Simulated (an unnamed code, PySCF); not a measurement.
Reaction R1 → P1 + P2, each structure at its B3LYP-D3(BJ)/def2-TZVP stationary point, reached from a drawn start (curvature not checked).
R1, BrH5OSi (SMILES O.[SiH3]Br) (charge 0, multiplicity 1, Z-matrix in Å and degrees):
```
Si
H 1 1.4709
H 1 1.4712 2 113.40
H 1 1.4730 2 112.69 3 -129.49
Br 1 2.2610 2 105.90 4 -114.84
O 3 2.7587 1 76.00 2 -62.97
H 6 0.9634 3 145.63 1 -2.83
H 6 0.9634 7 105.77 2 154.07
```
P1, HBr (SMILES Br) (charge 0, multiplicity 1):
```json
[
 {"atom": "Br", "x (Å)": "0.0000", "y (Å)": "0.0000", "z (Å)": "-0.7124"},
 {"atom": "H", "x (Å)": "0.0000", "y (Å)": "0.0000", "z (Å)": "0.7124"}
]
```
P2, H4OSi (SMILES O[SiH3]) (charge 0, multiplicity 1):
| atom | x (Å) | y (Å) | z (Å) |
|---|---|---|---|
| Si | -0.4001 | -0.0218 | 0.0071 |
| O | 1.1832 | -0.4962 | 0.0485 |
| H | -0.4969 | 1.4486 | -0.1732 |
| H | -1.0885 | -0.6984 | -1.1148 |
| H | -1.0627 | -0.4039 | 1.2740 |
| H | 1.8650 | 0.1717 | -0.0416 |

P less R. No zero-point or thermal terms; no spin–orbit coupling. One arrangement of each flexible species, with no search for the lowest. No counterpoise correction.

Frozen-core correlation throughout. In cc and def2 sets filled d and f shells under p-block atoms count as core.

Programs: the unnamed code with Gaussian orbitals; PySCF for the D3/D4 terms. All values are computed, each at the level named.

PBE/def2-TZVPPD gives 29.6 kJ/mol for the reaction energy.

### Question
How do the other levels lie against it? Give each less PBE: PBE-D3(BJ)/def2-TZVPPD, r2SCAN/def2-TZVPPD, B3LYP/def2-TZVPPD, wB97M-V/def2-TZVPPD, B2PLYP/def2-TZVPPD, MP2/def2-QZVPPD, CCSD(T)/def2-QZVPPD.

### Answer
PBE-D3(BJ)/def2-TZVPPD 5.3; r2SCAN/def2-TZVPPD -3.2; B3LYP/def2-TZVPPD -14.8; wB97M-V/def2-TZVPPD -1.8; B2PLYP/def2-TZVPPD -11.3; MP2/def2-QZVPPD -4.1; CCSD(T)/def2-QZVPPD -6.1 kJ/mol. 1 of 7 lie above PBE; the widest gap is to B3LYP/def2-TZVPPD.
